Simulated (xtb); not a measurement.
C₆H₁₇OSi₂ (SMILES [CH2][Si](C)(C)O[Si](C)(C)C), doublet, at a GFN2-xTB geometry; GFN2-xTB (xtb 6.7.1).

A correct input:

xtb was given this input:
```
$ xtb mol.xyz --gfn 2 --chrg 0 --uhf 1 --json

# file mol.xyz
26

C     -2.11458283    -1.65463964    -1.31317324
Si    -1.58454491    -0.41557434    -0.05035988
C     -2.35044624     1.30782010    -0.36672228
C     -2.02640392    -0.95730004     1.72928231
O      0.04057231    -0.30171965    -0.15481260
Si     1.54819020     0.30189971    -0.02750395
C      1.68759632     1.83698840    -1.14719972
C      2.72536134    -1.07916526    -0.60089357
C      1.87142979     0.77151803     1.79093183
H     -1.41815710    -2.15387394    -1.96249618
H     -3.14318393    -1.93703912    -1.44896848
H     -3.43440078     1.26210299    -0.37034280
H     -2.04974238     2.01530279     0.40040904
H     -2.03119751     1.70372096    -1.32550065
H     -3.09640743    -1.09772684     1.84104873
H     -1.53978249    -1.89365799     1.98264387
H     -1.70959500    -0.21302709     2.45371451
H      1.44998486     1.59100926    -2.17782639
H      2.68903188     2.25522623    -1.13136209
H      1.00058860     2.61687079    -0.83246316
H      2.61453092    -1.96925377     0.01059600
H      3.76234982    -0.76454698    -0.54089029
H      2.52620168    -1.36347700    -1.62945489
H      1.19925638     1.55874901     2.11977506
H      2.88700470     1.12441626     1.93985390
H      1.72017869    -0.08092298     2.44650637
```

It converges to -29.02572 Eh.

Edit:
```diff
-$ xtb mol.xyz --gfn 2 --chrg 0 --uhf 1 --json
+$ xtb mol.xyz --gfn 2 --chrg 0 --uhf 1 --charge=0 --json
```

Question: Predict the outcome of the edited job.

Answer: An option is misspelt. The program ignores the option; the run is otherwise unchanged.

Edit:
```diff
-$ xtb mol.xyz --gfn 2 --chrg 0 --uhf 1 --json
+$ xtb mol.xyz --gfn 2 --uhf 1 --json
+# file .CHRG
+1
+
```

Question: What happens when this is run?

Answer: A .CHRG file left from another job sets the charge, as no --chrg was typed. The run ends without an error, but with the wrong result: -28.58854 Eh against -29.02572 Eh for the correct input (274.3 kcal/mol). Signs: gap 0.11 eV in place of 5.02 eV; gradient norm 0.028 Eh/bohr in place of 0.000 Eh/bohr.

Edit:
```diff
 # file mol.xyz
-26
+25
-H      3.76234982    -0.76454698    -0.54089029
```

Question: What does the program do after this edit?

Answer: The line of atom 22 (H) was lost. The run ends without an error, but with the wrong result: -28.41960 Eh against -29.02572 Eh for the correct input (380.3 kcal/mol). Signs: gap 0.00 eV in place of 5.02 eV; gradient norm 0.039 Eh/bohr in place of 0.000 Eh/bohr.

Edit:
```diff
 # file mol.xyz
-26
+27
```

Question: What happens when this is run?

Answer: The first line of the XYZ file counts one atom too many. The program stops before any SCF cycle: `-1- Error: Atom number missmatch in xyz file`.
